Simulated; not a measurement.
Values are calculated unless marked as measured or tabulated.
Problem. Cn, configuration [Rn] 5f14 6d8 7s2 6f2 (a chosen configuration; the ground configuration is not known). Code: a radial shooting solver on a logarithmic mesh with Libxc functionals. Model: scalar-relativistic Kohn-Sham, PBE, spin-unpolarised, spherical densities, finite nucleus; Fermi nuclear charge, rms radius 6.07 fm (estimated from 0.836 A^(1/3) + 0.57 fm). Some entries of the table are withheld. Estimate them.

| orbital | occ. | eigenvalue (hartree) | <r^2> (bohr^2) | <r> (bohr) |
|---|---|---|---|---|
| 1s | 2 | -7061.932 | 0.0001407 | 0.009809 |
| 2s | 2 | -1437.906 | 0.002044 | 0.04119 |
| 2p | 6 | -1080.648 | 0.002131 | 0.04156 |
| 3s | 2 | -385.5948 | 0.01331 | 0.1076 |
| 3p | 6 | -290.2867 | 0.01600 | 0.1173 |
| 3d | 10 | -232.3561 | 0.01369 | 0.1083 |
| 4s | 2 | -110.3594 | 0.05948 | 0.2295 |
| 4p | 6 | -79.52329 | 0.07541 | 0.2577 |
| 4d | 10 | -57.48365 | 0.08139 | 0.2662 |
| 4f | 14 | -37.02061 | 0.07360 | 0.2527 |
| 5s | 2 | -28.91966 | 0.2295 | 0.4531 |
| 5p | 6 | -18.66876 | (1) | 0.5246 |
| 5d | 10 | -10.65521 | 0.3967 | 0.5920 |
| 6s | 2 | -5.64264 | (2) | 0.9258 |
| 5f | 14 | -3.32886 | 0.5833 | 0.7085 |
| 6p | 6 | -2.89021 | 1.500 | 1.158 |
| 6d | 8 | -0.87702 | 2.994 | 1.618 |
| 7s | 2 | -0.82370 | 5.432 | 2.205 |
| 7p | 0 | -0.35478 | 11.08 | 3.135 |
| 7d | 0 | -0.08764 | 44.38 | 6.221 |
| 6f | 2 | -0.02195 | 121.2 | 10.30 |

Solution. 
(1) 5p <r^2> (bohr^2): 0.3087
(2) 6s <r^2> (bohr^2): 0.9544

Run time: the run behind this took 0.21 s of wall time on one thread (processor not recorded).
